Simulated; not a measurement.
Np, 93 electrons, occupied as [Rn] 5f4 7s2 7p1 (not the ground configuration). Method: scalar-relativistic Kohn-Sham, SCAN, spin-polarised, spherical densities, finite nucleus; open shells are filled with parallel spins first (spin-orbit coupling, left out, can overturn this in heavy ions); meta-GGA in the generalised Kohn-Sham scheme; Fermi nuclear charge, rms radius 5.7436 fm; computed with a radial shooting solver on a logarithmic mesh with Libxc functionals.

Radial electron density D(r) = 4 pi r^2 rho(r):

```
   r/bohr * D(r) (the largest magnitude, 183, reaches the edge; | marks zero)
0.0007464 |    *
 0.001045 |      *
  0.00145 |          *
 0.002013 |               *
 0.002794 |                      *
  0.00391 |                             *
 0.005428 |                                    *
 0.007535 |                                       *
  0.01046 |                                       *
  0.01464 |                                   *
  0.02032 |                                    *
  0.02821 |                                             *
  0.03947 |                                                      *
  0.05479 |                                                 *
  0.07606 |                                           *
   0.1056 |                                                   *
   0.1478 |                                             *
   0.2051 |                                *
   0.2847 |                                      *
   0.3953 |                         *
   0.5531 |            *
   0.7678 |          *
    1.066 |     *
     1.48 |  *
     2.07 |*
    2.874 *
     3.99 *
    5.583 *
    7.751 *
    10.76 *
    14.94 *
```

D(r) has 4 maxima, at r = 0.00843, 0.0417, 0.116, 0.287 bohr, and minima at 0.0170, 0.0737, 0.205 bohr, inside which lie 1.84, 10.84, 30.09 electrons.

Time and hardware: the run behind this took 1.5 s of wall time on one thread (processor not recorded).
